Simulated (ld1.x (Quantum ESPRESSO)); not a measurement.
# Logarithmic derivatives: actinium (Ac), TM

| Item | Value |
| --- | --- |
| Element | Ac (Z = 89) |
| Generator | ld1.x (Quantum ESPRESSO) 7.5 |
| Type | norm-conserving Troullier–Martins (Kleinman–Bylander form) |
| Functional | BLYP |
| Relativity | scalar-relativistic |
| Frozen core | [Xe] 4f14 5d10 |
| Valence charge | 11 |
| Reference configuration | 5f1 6s2 6p6 6d0 7s2 7p0 |
| Partial waves | 6s (bound): rc 2.60 bohr; 6p (bound): rc 2.10 bohr; 5f (bound): rc 4.20 bohr; 6d (bound, empty): rc 2.70 bohr |
| Local potential | the d channel |
| Core correction | none |

Occupied shells without a wave of their own: 7s. They enter only through the test configuration that unscreens the potential.

The phase is arctan(r·u′/u) with u = r·R(r), unwrapped; energies in Ry, scanned from -5 to 5 Ry. A pole is an energy at which the radial function vanishes at the test radius. The pseudo phase is shifted by a multiple of π to meet the all-electron one at the reference energy, and phase errors are pseudo minus all-electron; the curves can meet again beyond the range given. Levels narrower than the energy grid can be missing from the lists of poles.

Question: For each channel, where are the poles, and over which energies does the pseudopotential scatter like the atom?

Answer:

| channel | radius (bohr) | reference energy (Ry) | poles, all-electron | poles, pseudo | unbroken range about the reference energy with phases within 0.05 rad | phase error 1 Ry above the reference energy (rad) |
| --- | --- | --- | --- | --- | --- | --- |
| s | 4.56 | -2.97 | 0.22, 3.26 | -0.78, 1.55, 4.78 | -4.0 to -1.9 | -0.045 |
| p | 4.56 | -1.49 | -1.47, 0.97, 4.30 | -2.44, 0.13, 3.06 | not even at the reference energy | -2.132 |
| d | 4.56 | -0.21 | 0.02, 2.27 | -0.86, 1.39, 4.69 | not even at the reference energy | -2.287 |
| f | 4.56 | -0.00 | 0.06, 1.62, 4.35 | -0.89, 1.24 | not even at the reference energy | +2.857 |

A Bessel basis up to 400 Ry misses an occupied level by 0.91 Ry, so cutoffs and ghosts were not judged. The potential misses its own reference levels by up to 13.7 eV, so it is not fit for use.

Phases in the d channel:

| E (Ry) | all-electron | pseudo |
| --- | --- | --- |
| -5.00 | 1.471 | 1.467 |
| -4.48 | 1.465 | 1.460 |
| -3.96 | 1.458 | 1.452 |
| -3.44 | 1.449 | 1.442 |
| -2.92 | 1.438 | 1.427 |
| -2.40 | 1.423 | 1.407 |
| -1.88 | 1.401 | 1.370 |
| -1.36 | 1.365 | 1.261 |
| -0.84 | 1.281 | -1.599 |
| -0.32 | 0.320 | -1.858 |
| 0.20 | -1.696 | -2.777 |
| 0.72 | -2.108 | -4.495 |
| 1.24 | -4.261 | -4.684 |
| 1.76 | -4.613 | -4.773 |
| 2.28 | -4.713 | -4.878 |
| 2.80 | -4.787 | -5.319 |
| 3.32 | -4.903 | -7.528 |
| 3.84 | -5.650 | -7.754 |
| 4.36 | -7.589 | -7.824 |
| 4.88 | -7.757 | -7.869 |

Cost: the run behind this took 11 s (wall time) on one thread (processor not recorded).
